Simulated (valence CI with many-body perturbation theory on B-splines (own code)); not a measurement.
E1 transitions of No XCVI

Method: configuration interaction combined with many-body perturbation theory (CI+MBPT): five valence electrons over a frozen Dirac-Fock core [He], radial functions for each j: 11 s, 11 p, 10 d, 8 f, 5 g, 2 h, with the one-electron correlation potential Σ1, the two-electron term Σ2, the three-electron term Σ3, Breit, model QED; selected CI, second order for the rest, scaled by the run's own slope (own B-spline code, finite nucleus).

No measured spectrum was set against this ion. As an estimate, large intervals hold to a few tenths of a per cent, small ones and those within an open d or f shell to about a per cent. Among the levels kept, up to 7100 cm⁻¹ of a level comes from second order outside the variational space, and about a tenth of that is noise between levels of different J, which matters for small intervals.

Lines 201 to 250 of 600 in falling wavelength, among levels below 245080 × 10³ cm⁻¹, chosen from the strongest by gf and those to the six lowest levels. Wavelengths and rates use the calculated energies. Electric multipoles are in the length gauge, E1 and E2 with the static RPA response of the core. Weak lines are less certain than strong ones. Lines between different terms over intervals too small for the method are left out, as are lines whose strength nearly cancels.

Levels are named by their leading jj configuration (3d3/2^4 stands for four electrons in 3d with j = 3/2), which in mixed levels can hold well under half, so a name can repeat and another be missing. Letters in brackets count levels of one name in rising energy.

| λ vac (nm) | Upper | Lower | A (s⁻¹) | log gf | Branch % |
| --- | --- | --- | --- | --- | --- |
| 0.5832 | (2s^2 2p1/2 2p3/2 3d3/2) J=3/2 [a] | (2s^2 2p1/2 2p3/2 3p1/2) J=3/2 [a] | 1.17e+13 | -0.62 | 0.5 |
| 0.5826 | (2s^2 2p1/2 2p3/2 3p3/2) J=3/2 [a] | (2s^2 2p1/2 2p3/2 3s) J=3/2 [b] | 2.58e+13 | -0.28 | 40.0 |
| 0.5822 | (2s 2p1/2^2 2p3/2 3d3/2) J=1/2 [a] | (2s 2p1/2^2 2p3/2 3p1/2) J=3/2 [a] | 3.29e+13 | -0.48 | 4.9 |
| 0.5821 | (2s^2 2p1/2 2p3/2 3d3/2) J=3/2 [a] | (2s^2 2p1/2 2p3/2 3p1/2) J=1/2 | 1.79e+13 | -0.44 | 0.8 |
| 0.5821 | (2s^2 2p1/2 2p3/2 3d3/2) J=7/2 | (2s^2 2p1/2 2p3/2 3p1/2) J=5/2 | 3.22e+13 | 0.12 | 10.8 |
| 0.5820 | (2s 2p1/2^2 2p3/2 3p3/2) J=5/2 [b] | (2s 2p1/2^2 2p3/2 3s) J=3/2 [b] | 3.96e+13 | 0.08 | 3.1 |
| 0.5813 | (2s^2 2p1/2 2p3/2 3p3/2) J=5/2 [a] | (2s^2 2p1/2 2p3/2 3s) J=5/2 | 1.82e+12 | -1.26 | 3.0 |
| 0.5813 | (2s 2p1/2^2 2p3/2 3d3/2) J=1/2 [b] | (2s 2p1/2^2 2p3/2 3p1/2) J=3/2 [b] | 3.66e+12 | -1.43 | 0.2 |
| 0.5809 | (2s 2p1/2^2 2p3/2 3d3/2) J=1/2 [b] | (2s 2p1/2^2 2p3/2 3p1/2) J=1/2 | 2.86e+13 | -0.54 | 1.9 |
| 0.5804 | (2s^2 2p1/2 2p3/2 3p3/2) J=1/2 [a] | (2s^2 2p1/2 2p3/2 3s) J=1/2 | 2.86e+13 | -0.54 | 45.8 |
| 0.5795 | (2s^2 2p1/2 2p3/2 3d3/2) J=1/2 [a] | (2s^2 2p1/2 2p3/2 3p1/2) J=3/2 [a] | 2.68e+12 | -1.57 | 0.2 |
| 0.5793 | (2s^2 2p1/2 2p3/2 3p3/2) J=3/2 [a] | (2s^2 2p1/2 2p3/2 3s) J=1/2 | 1.02e+13 | -0.69 | 15.8 |
| 0.5790 | (2s^2 2p1/2 2p3/2 3p3/2) J=3/2 [a] | (2s^2 2p1/2 2p3/2 3s) J=5/2 | 5.67e+12 | -0.94 | 8.8 |
| 0.5786 | (2s 2p1/2^2 2p3/2 3p3/2) J=5/2 [a] | (2s 2p1/2^2 2p3/2 3s) J=3/2 [a] | 1.84e+13 | -0.26 | 1.5 |
| 0.5786 | (2s^2 2p1/2 2p3/2 3p3/2) J=7/2 | (2s^2 2p1/2 2p3/2 3s) J=5/2 | 4.62e+13 | 0.27 | 69.2 |
| 0.5784 | (2s 2p1/2^2 2p3/2 3p3/2) J=7/2 | (2s 2p1/2^2 2p3/2 3s) J=5/2 | 4.28e+13 | 0.24 | 77.2 |
| 0.5784 | (2s^2 2p1/2 2p3/2 3d3/2) J=1/2 [a] | (2s^2 2p1/2 2p3/2 3p1/2) J=1/2 | 2.92e+13 | -0.53 | 2.0 |
| 0.5774 | (2s^2 2p1/2 2p3/2 3p3/2) J=5/2 [a] | (2s^2 2p1/2 2p3/2 3s) J=3/2 [a] | 4.52e+13 | 0.13 | 74.8 |
| 0.5764 | (2s^2 2p1/2^2 5g7/2) J=7/2 | (2s 2p1/2^2 2p3/2 3d3/2) J=5/2 [b] | 2.81e+11 | -1.95 | 0.1 |
| 0.5764 | (2s^2 2p1/2 2p3/2 3d3/2) J=5/2 [b] | (2s^2 2p1/2 2p3/2 3p1/2) J=5/2 | 9.59e+12 | -0.54 | 0.1 |
| 0.5762 | (2s^2 2p1/2 2p3/2 3p3/2) J=1/2 [a] | (2s^2 2p1/2 2p3/2 3s) J=3/2 [a] | 6.59e+12 | -1.18 | 10.6 |
| 0.5753 | (2s 2p1/2^2 2p3/2 3p3/2) J=1/2 [a] | (2s 2p1/2^2 2p3/2 3s) J=3/2 [a] | 3.78e+13 | -0.43 | 2.7 |
| 0.5752 | (2s^2 2p1/2 2p3/2 3d3/2) J=3/2 [b] | (2s^2 2p1/2 2p3/2 3p1/2) J=5/2 | 6.93e+12 | -0.86 | 0.1 |
| 0.5751 | (2s^2 2p1/2 2p3/2 3p3/2) J=3/2 [a] | (2s^2 2p1/2 2p3/2 3s) J=3/2 [a] | 4.03e+12 | -1.10 | 6.2 |
| 0.5743 | (2s^2 2p1/2 2p3/2 3d3/2) J=5/2 [b] | (2s^2 2p1/2 2p3/2 3p1/2) J=3/2 [a] | 3.00e+12 | -1.05 | 0.0 |
| 0.5742 | (2s 2p1/2^2 2p3/2 3p3/2) J=3/2 [b] | (2s 2p1/2^2 2p3/2 3s) J=3/2 [b] | 2.09e+13 | -0.38 | 2.1 |
| 0.5730 | (2s^2 2p1/2 2p3/2 3d3/2) J=3/2 [b] | (2s^2 2p1/2 2p3/2 3p1/2) J=3/2 [a] | 6.30e+12 | -0.91 | 0.1 |
| 0.5730 | (2s^2 2p1/2^2 3p3/2) J=3/2 | (2s^2 2p1/2^2 3s) J=1/2 | 4.80e+13 | -0.02 | 82.1 |
| 0.5726 | (2s 2p1/2^2 2p3/2 3p3/2) J=3/2 [a] | (2s 2p1/2^2 2p3/2 3s) J=5/2 | 9.29e+12 | -0.74 | 1.0 |
| 0.5719 | (2s^2 2p1/2 2p3/2 3d5/2) J=3/2 [a] | (2s 2p1/2^2 2p3/2 3s) J=3/2 [a] | 8.65e+11 | -1.77 | 0.0 |
| 0.5718 | (2s 2p1/2^2 2p3/2 3p3/2) J=1/2 [b] | (2s 2p1/2^2 2p3/2 3s) J=3/2 [b] | 2.47e+12 | -1.62 | 0.4 |
| 0.5710 | (2s^2 2p1/2 2p3/2 3p3/2) J=3/2 [b] | (2s^2 2p1/2 2p3/2 3s) J=3/2 [b] | 1.07e+13 | -0.68 | 18.3 |
| 0.5695 | (2s^2 2p1/2 2p3/2 3p3/2) J=5/2 [b] | (2s^2 2p1/2 2p3/2 3s) J=3/2 [b] | 2.24e+13 | -0.19 | 16.7 |
| 0.5690 | (2s 2p1/2^2 2p3/2 3p3/2) J=3/2 [b] | (2s 2p1/2^2 2p3/2 3s) J=1/2 | 2.65e+13 | -0.29 | 2.6 |
| 0.5685 | (2s^2 2p1/2 2p3/2 3d3/2) J=1/2 [b] | (2s^2 2p1/2 2p3/2 3p1/2) J=3/2 [a] | 1.07e+13 | -0.98 | 0.1 |
| 0.5679 | (2s^2 2p1/2 2p3/2 3p3/2) J=3/2 [b] | (2s^2 2p1/2 2p3/2 3s) J=1/2 | 1.68e+13 | -0.49 | 28.7 |
| 0.5676 | (2s^2 2p1/2 2p3/2 3p3/2) J=3/2 [b] | (2s^2 2p1/2 2p3/2 3s) J=5/2 | 4.05e+12 | -1.11 | 6.9 |
| 0.5675 | (2s^2 2p1/2^2 4f5/2) J=5/2 | (2s^2 2p1/2 2p3/2 3s) J=3/2 [b] | 1.56e+12 | -1.34 | 0.1 |
| 0.5667 | (2s 2p1/2^2 2p3/2 3p3/2) J=1/2 [b] | (2s 2p1/2^2 2p3/2 3s) J=1/2 | 3.76e+13 | -0.44 | 5.6 |
| 0.5664 | (2s^2 2p1/2 2p3/2 3d5/2) J=5/2 [b] | (2s 2p1/2^2 2p3/2 3s) J=3/2 [a] | 4.06e+11 | -1.93 | 0.0 |
| 0.5661 | (2s^2 2p1/2 2p3/2 3p3/2) J=5/2 [b] | (2s^2 2p1/2 2p3/2 3s) J=5/2 | 2.30e+13 | -0.18 | 17.1 |
| 0.5655 | (2s 2p1/2^2 2p3/2 3p3/2) J=5/2 [a] | (2s 2p1/2^2 2p3/2 3s) J=5/2 | 2.52e+13 | -0.14 | 2.1 |
| 0.5641 | (2s^2 2p1/2^2 4f5/2) J=5/2 | (2s^2 2p1/2 2p3/2 3s) J=5/2 | 1.60e+12 | -1.34 | 0.1 |
| 0.5641 | (2s^2 2p1/2 2p3/2 3d5/2) J=7/2 [a] | (2s 2p1/2^2 2p3/2 3s) J=5/2 | 3.66e+12 | -0.85 | 2.8 |
| 0.5639 | (2s^2 2p1/2 2p3/2 3p3/2) J=3/2 [b] | (2s^2 2p1/2 2p3/2 3s) J=3/2 [a] | 1.85e+13 | -0.45 | 31.5 |
| 0.5624 | (2s^2 2p1/2 2p3/2 3p3/2) J=5/2 [b] | (2s^2 2p1/2 2p3/2 3s) J=3/2 [a] | 9.94e+11 | -1.55 | 0.7 |
| 0.5587 | (2s^2 2p1/2 2p3/2 3p3/2) J=1/2 [b] | (2s^2 2p1/2 2p3/2 3s) J=3/2 [b] | 3.86e+13 | -0.44 | 47.9 |
| 0.5558 | (2s^2 2p1/2 2p3/2 3p3/2) J=1/2 [b] | (2s^2 2p1/2 2p3/2 3s) J=1/2 | 1.40e+13 | -0.89 | 17.3 |
| 0.5539 | (2s^2 2p1/2 2p3/2 3d5/2) J=5/2 [b] | (2s 2p1/2^2 2p3/2 3s) J=5/2 | 1.27e+12 | -1.46 | 0.0 |
| 0.5497 | (2s 2p1/2^2 2p3/2 3p3/2) J=5/2 [b] | (2s 2p1/2^2 2p3/2 3s) J=3/2 [a] | 5.28e+12 | -0.84 | 0.4 |

Cost: the calculation behind this took 2 min on one thread of Arm Neoverse V1. The host was shared with other jobs.
